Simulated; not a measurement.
Atomisation energy: 6 cases among radicals of silicon compounds with O, N or halogens, in kcal/mol. Each molecule is optimised on its own at B3LYP-D3(BJ)/def2-TZVP, one conformer each, not searched for the lowest. Cores are frozen in the correlated levels unless marked. Open shells are spin-unrestricted. Spin-orbit coupling is left out. No relativistic terms. Atomisation energies are electronic, to ground-state atoms; the column to compare with has the core term from cc-pwCVTZ added, other frozen-core levels have none. The column to compare with is coupled cluster with the program, a level with limits of its own, on species with small T1 and stable references: CCSD(T)/CBS(cc-pV(T+d)Z,cc-pV(Q+d)Z). CBS marks a two-point X^-3 extrapolation of the correlation energy; Hartree-Fock from the larger set.

The cases are a random draw of a share (13 cases) of this class's members that had been run, up to Cl and in the lowest spin state found, with this coupled-cluster level, T1 under 0.025 (0.045 for open shells), stable and nearly pure references and no caution of the program. Left out: atoms, ions and triplets as subjects, saddle points, species that the lists mark as multireference, runs with a caution of the program, species with a measured enthalpy of formation or without the core term. The levels beside PBE were drawn at random too.

| species (SMILES) | coupled cluster |
|---|---|
| C[Si@H](Cl)N[SiH2] | 975.8 |
| [CH2][SiH](C)[SiH2]Cl | 1054.9 |
| [CH2][SiH2]O[SiH2]C | 1206.0 |
| [SiH2]O[SiH2]N[SiH3] | 1027.4 |
| [SiH2]O[SiH](Cl)Cl | 641.6 |
| [CH2][Si](C)(C)N | 1330.1 |

Question: Rank these levels by how close they come to the coupled-cluster column on average, closest first: PBE/def2-TZVPD; SVWN5/def2-TZVPD; PBE0/def2-TZVPD; wB97M-V/def2-TZVPD; wB97X-V/def2-TZVPD; B2PLYP/def2-TZVPD.

Answer: wB97X-V/def2-TZVPD (mean absolute difference 1.82, signed 0.35 kcal/mol), wB97M-V/def2-TZVPD (mean absolute difference 3.20, signed -3.20 kcal/mol), PBE/def2-TZVPD (mean absolute difference 9.42, signed -7.78 kcal/mol), PBE0/def2-TZVPD (mean absolute difference 15.52, signed -15.52 kcal/mol), B2PLYP/def2-TZVPD (mean absolute difference 21.20, signed -21.20 kcal/mol), SVWN5/def2-TZVPD (mean absolute difference 118.45, signed 118.45 kcal/mol)
